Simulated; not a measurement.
The numbers below are computed, except where a source is named.
Ac LXX, configuration [Ar] 4s2 (not the ground configuration).

Code: a radial shooting solver on a logarithmic mesh with Libxc functionals. Model: scalar-relativistic Kohn-Sham, r2SCAN, spin-polarised, spherical densities, finite nucleus; meta-GGA in the generalised Kohn-Sham scheme; Fermi nuclear charge, rms radius 5.6697 fm.

Energy parts (eV):
| part | energy |
|---|---|
| total | -546394.51 |
| kinetic | 655825.99 |
| electron-nucleus | -1251131.10 |
| Hartree | 55208.13 |
| exchange-correlation | -6297.53 |

Orbitals (lengths in bohr, moments of r in powers of bohr; r(max) is where P^2 peaks):
[
 {"orbital": "1s", "occ.": "2", "eigenvalue (eV)": "-112848.0", "<r^4>": "2.334e-07", "r(max)": "0.008616"},
 {"orbital": "2s", "occ.": "2", "eigenvalue (eV)": "-25402.12", "<r^4>": "0.00003121", "r(max)": "0.05061"},
 {"orbital": "2p", "occ.": "6", "eigenvalue (eV)": "-22255.53", "<r^4>": "0.00002714", "r(max)": "0.04283"},
 {"orbital": "3s", "occ.": "2", "eigenvalue (eV)": "-9855.050", "<r^4>": "0.0008940", "r(max)": "0.1385"},
 {"orbital": "3p", "occ.": "6", "eigenvalue (eV)": "-8944.573", "<r^4>": "0.0009715", "r(max)": "0.1389"},
 {"orbital": "4s", "occ.": "2", "eigenvalue (eV)": "-5100.060", "<r^4>": "0.01062", "r(max)": "0.2806"}
]

The highest occupied level is 4s at -5100.1 eV. Summed over all electrons, <r^2> = 0.4079 bohr^2, which gives a Langevin (diamagnetic) susceptibility term of -0.323 x 10^-6 cm^3/mol.

Run time: the run behind this took 0.16 s (wall time) on one thread (processor not recorded).
